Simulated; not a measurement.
Two members of one family (Series AlH2X), computed with an electronic-structure code in the gas phase. Binding counts from free atoms in the multiplicity of their measured ground term, without zero-point energy. A dash marks a value that wasn't run or was left out as unsound. The structures are stationary points that may keep the symmetry of their start.

First: AlH2(OH) (singlet, charge 0, r2SCAN-D4/def2-TZVP geometry).

```xyz
5

Al   -0.135    0.255    0.423
H     1.156    1.113    0.739
H    -1.452    0.276    1.287
O    -0.156   -0.775   -0.925
H     0.587   -0.870   -1.524
```

```csv
level,HOMO (eV),LUMO (eV),gap (eV),vertical IE (eV),vertical triplet (eV),binding per atom (eV)
PBE-D4/def2-SVP,-6.88,-1.56,5.32,–,–,3.11
PBE-D4/def2-TZVP,-7.03,-1.72,5.31,10.53,5.06,3.13
r2SCAN-D4/def2-TZVP,-7.36,-1.33,6.04,10.67,5.20,3.15
BHLYP-D4/def2-TZVP,-9.66,-0.24,9.42,–,–,3.05
ωB97M-V/def2-TZVP,-10.61,0.63,11.24,–,–,3.16
```

Second: AlH2(NCO) (singlet, charge 0, r2SCAN-D4/def2-TZVP geometry).

Cartesian coordinates in Å:
```
Al -0.5283 0.7080 0.8661
H -1.5741 0.0237 1.8233
H -0.1061 2.2223 0.9284
N 0.2322 -0.3035 -0.3712
C 0.7399 -0.9904 -1.2124
O 1.2364 -1.6601 -2.0342
```

Q: Estimate the same table for the second.

A: 
```json
{"level": "PBE-D4/def2-SVP", "HOMO (eV)": "-6.89", "LUMO (eV)": "-2.41", "gap (eV)": "4.48", "vertical IE (eV)": "–", "vertical triplet (eV)": "–", "binding per atom (eV)": "4.35"}
{"level": "PBE-D4/def2-TZVP", "HOMO (eV)": "-7.03", "LUMO (eV)": "-2.49", "gap (eV)": "4.53", "vertical IE (eV)": "10.08", "vertical triplet (eV)": "4.39", "binding per atom (eV)": "4.30"}
{"level": "r2SCAN-D4/def2-TZVP", "HOMO (eV)": "-7.33", "LUMO (eV)": "-2.14", "gap (eV)": "5.19", "vertical IE (eV)": "10.23", "vertical triplet (eV)": "4.57", "binding per atom (eV)": "4.16"}
{"level": "BHLYP-D4/def2-TZVP", "HOMO (eV)": "-9.60", "LUMO (eV)": "-0.98", "gap (eV)": "8.62", "vertical IE (eV)": "–", "vertical triplet (eV)": "–", "binding per atom (eV)": "3.93"}
{"level": "ωB97M-V/def2-TZVP", "HOMO (eV)": "-10.54", "LUMO (eV)": "-0.09", "gap (eV)": "10.45", "vertical IE (eV)": "–", "vertical triplet (eV)": "–", "binding per atom (eV)": "4.15"}
```

Time and hardware: 22 timed runs behind this (inputs of 5 to 6 atoms) took 0.25 to 8 s of wall time each (median 1.3 s), on 2 to 4 threads of AMD EPYC 7R13 or Arm Neoverse V2. Of these: PBE-D4/def2-SVP single point (2 runs), 0.25 to 0.5 s each; PBE-D4/def2-TZVP single point (6 runs), 0.45 to 2.1 s each; BHLYP-D4/def2-TZVP single point (2 runs), 0.4 to 1.4 s each; r2SCAN-D4/def2-TZVP single point (6 runs), 0.8 to 4.1 s each; wB97M-V/def2-TZVP single point (2 runs), 1.1 to 3.5 s each; r2SCAN-D4/def2-TZVP relaxation (2 runs), 7.5 to 8 s each. This isn't a like-for-like benchmark. The hosts were shared with other jobs. The program was a development build.
